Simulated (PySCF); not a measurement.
Precursor series metal swap MX4 CH3. Gas-phase values, no solvent. One relaxed conformer stands for each flexible species; it need not be the lowest.

All values below come from PBE-D3(BJ)/def2-TZVP // TPSS-D3(BJ)/def2-SVP (PySCF). All candidates: neutral, multiplicity 1. 

- HOMO–LUMO gap = 3.60 eV
- HOMO = -7.26 eV
- LUMO = -3.66 eV

Problem. Name which member has these values.
A) [Ta(=O)(CH3)3]
B) [W(=O)2(CH3)2]
C) [Mo(=O)2(CH3)2]
D) [Hf(CH3)4]

Solution. C, [Mo(=O)2(CH3)2]. The others give [Hf(CH3)4]: 4.68 eV, -6.08 eV, -1.40 eV; [Ta(=O)(CH3)3]: 4.51 eV, -6.75 eV, -2.23 eV; [W(=O)2(CH3)2]: 3.93 eV, -7.23 eV, -3.30 eV
